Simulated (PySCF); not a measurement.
Compound: ZrCp2Cl2, C10H10Cl2Zr (singlet state).
Cartesian coordinates in Å at the PBE0-D3(BJ)/def2-SVP level; atoms count from 1:
```
atom  x, y, z in Å
Zr1    0.6845   -0.0034    0.0008
C2    -1.3354    0.2206    1.4746
C3    -0.4191    1.2067    1.9008
C4     0.7011    0.5454    2.4725
C5     0.4802   -0.8419    2.3851
C6    -0.7677   -1.0509    1.7432
H7    -2.3076    0.4038    1.0205
H8    -0.5450    2.2851    1.8108
H9     1.5913    1.0302    2.8682
H10    1.1703   -1.6206    2.7025
H11   -1.2207   -2.0181    1.5267
C12   -1.1845   -0.6342   -1.5326
C13   -0.0235   -1.1892   -2.1105
C14    0.8182   -0.1243   -2.5179
C15    0.1604    1.0906   -2.2199
C16   -1.0676    0.7837   -1.5925
H17   -2.0288   -1.1931   -1.1311
H18    0.2076   -2.2496   -2.1933
H19    1.8086   -0.2254   -2.9586
H20    0.5559    2.0888   -2.3955
H21   -1.8070    1.5063   -1.2496
Cl22   2.2659    1.8213   -0.0018
Cl23   2.2629   -1.8318   -0.0022
```

The calculation used PySCF, PBE0-D3(BJ)/def2-SVP geometry optimisation, gas phase, def2 core potentials past Kr.

Question: Which atoms are bound to Zr1, and at what distances?

Answer: 12 atoms: Cl22 2.415 Å, Cl23 2.415 Å, C16 2.496 Å, C6 2.498 Å, C12 2.498 Å, C3 2.508 Å, C2 2.510 Å, C13 2.523 Å, C14 2.525 Å, C15 2.530 Å, C4 2.532 Å, C5 2.536 Å. The nearest atom not counted as bound is H11, at 3.16 Å (others tie with it).

Question: List the angles at Zr1, the widest 15.

Answer: 
```json
{"angle": "C4–Zr1–C14", "degrees": "169.7", "distance of the outer atoms (Å)": "5.04"}
{"angle": "C5–Zr1–C15", "degrees": "162.1", "distance of the outer atoms (Å)": "5.00"}
{"angle": "C5–Zr1–C14", "degrees": "157.9", "distance of the outer atoms (Å)": "4.97"}
{"angle": "C4–Zr1–C13", "degrees": "157.0", "distance of the outer atoms (Å)": "4.95"}
{"angle": "C3–Zr1–C14", "degrees": "143.3", "distance of the outer atoms (Å)": "4.78"}
{"angle": "C4–Zr1–C15", "degrees": "139.9", "distance of the outer atoms (Å)": "4.75"}
{"angle": "C3–Zr1–C13", "degrees": "137.5", "distance of the outer atoms (Å)": "4.69"}
{"angle": "C6–Zr1–C14", "degrees": "134.9", "distance of the outer atoms (Å)": "4.64"}
{"angle": "C6–Zr1–Cl22", "degrees": "134.3", "distance of the outer atoms (Å)": "4.53"}
{"angle": "C16–Zr1–Cl23", "degrees": "134.2", "distance of the outer atoms (Å)": "4.52"}
{"angle": "C12–Zr1–Cl22", "degrees": "132.8", "distance of the outer atoms (Å)": "4.50"}
{"angle": "C6–Zr1–C15", "degrees": "132.3", "distance of the outer atoms (Å)": "4.60"}
{"angle": "C4–Zr1–C12", "degrees": "131.2", "distance of the outer atoms (Å)": "4.58"}
{"angle": "C3–Zr1–Cl23", "degrees": "130.8", "distance of the outer atoms (Å)": "4.48"}
{"angle": "C5–Zr1–C16", "degrees": "130.4", "distance of the outer atoms (Å)": "4.57"}
```

Question: Describe the arrangement about Zr1 in numbers.

Answer: Angles from 32.3° to 169.7°. Some of the bound atoms are bonded to each other. The Zr–C distances aren't all alike: 2.496 to 2.536 Å.

Question: What are the other bond lengths?

Answer: C2–C3 and 4 like bonds 1.411 Å; C2–C6 and 4 like bonds 1.420 Å. (A selection.)

Question: Give some angles away from the centre.

Answer: Zr1–C2–C3 73.6°, C3–C2–C6 108.0°, Zr1–C3–C4 74.5°, Zr1–C5–C6 72.2°.

Question: What are the rotational constants (commonest isotopes, rigid rotor)?

Answer: A = 693.3, B = 570.2, C = 548.3 MHz: an asymmetric top.

Point group: C1 (no symmetry element, even within 0.4 Å). Charge 0, singlet. Stationary, but not proved a minimum.

The PBE0-D3(BJ)/def2-SVP geometry optimisation behind this (23 atoms in its input) took 5.7 min of wall time on 2 threads of Intel Xeon 6975P-C, with a peak memory of 1.8 GiB. The host was shared with other jobs, which can slow a run.
